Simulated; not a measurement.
`[SH][Al]1[CH2][SiH2]1` + H–F → `[F][Al]1[CH2][SiH2]1` + H₂S at 400 K and 1 bar (ligand exchange at the Al–S bond).

Calculated with an electronic-structure code (gas phase, PBE0-D4/def2-TZVP geometries, no zero-point term in ΔE). CCSD(T)/CBS adds triple-zeta CCSD(T) − MP2 to the extrapolated MP2 energy (def2 sets, frozen cores). This one scheme is used for every species. Each species was taken in one conformer, which may not be the lowest.

```csv
species,CCSD(T)/CBS energy (Eh),H − E (kJ/mol),S (J/(mol·K))
`[SH][Al]1[CH2][SiH2]1`,-969.92254,167.3,385.1
H–F,-100.39570,36.5,182.2
`[F][Al]1[CH2][SiH2]1`,-671.36747,144.3,353.6
H₂S,-398.97279,53.4,215.9
```

H − E and S are ideal-gas, rigid-rotor, harmonic terms from PBE0-D4/def2-TZVP, for one conformer and one mirror image of each species. 1 Eh = 2625.50 kJ/mol, R = 8.31446 J/(mol·K).

By hand: ΔE, ΔH, ΔS and ΔG.

ΔE = (-671.36747) + (-398.97279) − (-969.92254) − (-100.39570) = -0.02202 Eh = -57.8 kJ/mol. Δ(H − E) = 144.3 + 53.4 − 167.3 − 36.5 = -6.1, so ΔH = -63.9 kJ/mol. ΔS = 353.6 + 215.9 − 385.1 − 182.2 = 2.2 J/(mol·K). ΔG = -63.9 − 400 × (2.2)/1000 = -64.8 kJ/mol.

By hand: the equilibrium constant, and the temperature at which ΔG would vanish if ΔH and ΔS stayed fixed.

log₁₀ K = −ΔG/(RT ln 10) = 8.5. ΔH and −TΔS have one sign here, so there is no such temperature.

The number of gas molecules stays the same, so ΔS is small and ΔH decides. A doubt of 5 kJ/mol in ΔE shifts log₁₀ K by 0.7 here. Other conformers and mirror images would add mixing entropy, several J/(mol·K) or more a flexible species. These are equilibria of isolated gas molecules and say nothing of rates. Largest T1 diagnostic: 0.014 (customary marks: 0.02 for closed shells, 0.045 for open ones).

ΔS is within the doubt of such terms, so its sign, and with it that verdict, could turn.

Wall-clock times of runs on species here (2 to 9 atoms): PBE0-D4/def2-TZVP relaxation (4 runs), 0.6 to 50 s each; PBE0-D4/def2-TZVP vibrational analysis (4 runs), 1.2 s to 2.2 min each. They ran on 2 threads of AMD EPYC 7B13 or Intel Xeon 6975P-C (where recorded). Some hosts were shared with other jobs. The program was a development build.
